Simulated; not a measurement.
Consider the ligand exchange at a Ga–C bond: `C#[C][Ga]([F])[F]` + `C[SeH]` → `C[Se][Ga]([F])[F]` + acetylene.

Gas-phase electronic energies from the program, PBE0-D4/def2-TZVP geometries. CCSD(T)/CBS is the MP2 limit (def2-TZVPP, def2-QZVPP) plus CCSD(T) − MP2 in def2-TZVPP, frozen cores. This one scheme is used for every species. DFT in def2-TZVPP. For Ga, Se outer-core shells are correlated without core-valence functions, which leaves a few kJ/mol of doubt a bond. Scalar relativity is left out up to krypton. One conformer a species, not always the lowest.

`C#[C][Ga]([F])[F]`:

Cartesian coordinates in Å:
```
C 0.472 1.148 -1.415
C 0.169 0.413 -0.509
Ga -0.300 -0.731 0.900
F -0.490 -2.445 0.719
F -0.590 -0.184 2.520
H 0.739 1.799 -2.216
```

`C[SeH]`:

Z-matrix (Å, degrees):
```
C
Se 1 1.949
H 1 1.088 2 110.6
H 1 1.087 2 110.6 3 -123.3
H 1 1.089 2 106.0 3 118.4
H 2 1.468 1 95.4 3 61.7
```

`C[Se][Ga]([F])[F]`:

Cartesian coordinates in Å:
```
C 0.729 0.408 -1.190
Se -0.526 -1.065 -0.849
Ga -0.929 -0.587 1.346
F -0.133 0.748 2.141
F -2.010 -1.482 2.374
H 1.548 0.386 -0.476
H 1.109 0.232 -2.195
H 0.210 1.361 -1.151
```

`C#C`:

```xyz
4

C    -0.525    0.286    0.020
C     0.525   -0.286   -0.020
H    -1.460    0.795    0.055
H     1.460   -0.795   -0.055
```

```
            species  B2PLYP energy (Eh)
`C#[C][Ga]([F])[F]`         -2200.97176
           `C[SeH]`         -2441.65545
`C[Se][Ga]([F])[F]`         -4565.35957
              `C#C`           -77.29287
```

(1) Work out ΔE.

Largest T1 diagnostic among the species: 0.015.

## Answers

(1) ΔE = (-4565.35957) + (-77.29287) − (-2200.97176) − (-2441.65545) = -0.02523 Eh = -0.69 eV. CCSD(T)/CBS gives -0.71 eV.

Leaving LDA and LC-ωPBE aside and taking each functional with its dispersion term where it has one, the values, not all of them listed here, spread over 0.09 eV, from BLYP-D4 to ωB97X-V. The D4 term adds −0.05 eV with B3LYP and −0.03 eV with PBE0; it sums over pairs of atoms, weighted by their polarisabilities, and B3LYP, whose exchange is more repulsive, gets the larger term.

B3LYP here is the variant with VWN-RPA as its local correlation; programs differ in this.

Wall-clock times of runs on species here (4 to 8 atoms): BLYP-D4/def2-TZVPP single point (4 runs), 0.35 to 2.8 s each on 2 to 4 threads; LC-wPBE/def2-TZVPP single point (2 runs), 2 to 3.4 s each on 4 threads; wB97X-V/def2-TZVPP single point (4 runs), 0.85 to 11 s each on 2 to 4 threads; MP2/def2-QZVPP single point (3 runs), 9.5 to 27 s each on 2 to 4 threads; PBE0-D4/def2-TZVP relaxation (4 runs), 2.4 to 43 s each on 2 to 4 threads; PBE0-D4/def2-TZVP vibrational analysis (4 runs), 6 s to 3 min each on 2 to 4 threads. The processor was Arm Neoverse V1 (where recorded). Some hosts were shared, and the program was a development build.
